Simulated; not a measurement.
Values are calculated unless marked as measured or tabulated.
Excited configurations of Am II: one electron is placed in a higher orbital outside [Rn] 5f7. The ground configuration is [Rn] 5f7 7s1. Code: a radial shooting solver on a logarithmic mesh with Libxc functionals. Model: scalar-relativistic Kohn-Sham, LDA (Slater exchange, Perdew-Wang correlation), spin-polarised, spherical densities, point nucleus; open shells are filled with parallel spins first (spin-orbit coupling, left out, can overturn this in heavy ions). Excitation = E - E(ground); binding = E(ion) - E, where the ion is the core of charge +2; n* = 2/sqrt(2 binding) in atomic units, and the quantum defect is n - n*.

outer orbital	excitation (eV)	binding (eV)	n*	quantum defect	eigenvalue (eV)
6d	2.299	10.178	2.312	3.688	-6.748
6f	8.904	3.573	3.903	2.097	-2.582
7p	4.269	8.208	2.575	4.425	-6.305
7d	7.800	4.677	3.411	3.589	-3.578
7f	10.092	2.385	4.777	2.223	-1.836

The Delta-SCF ionisation energy is 12.477 eV (NIST Atomic Spectra Database: 11.7 eV, semi-empirical). Self-interaction in the functional shifts the binding energies and quantum defects, so they are the method's values and not measured ones. Open shells are spherical and high-spin; term and fine-structure splittings are not resolved. Spin-orbit splitting is averaged out at the scalar-relativistic level.

Run times: 7 timed runs behind this took 0.37 to 0.43 s of wall time each (median 0.39 s), on one thread (processor not recorded).
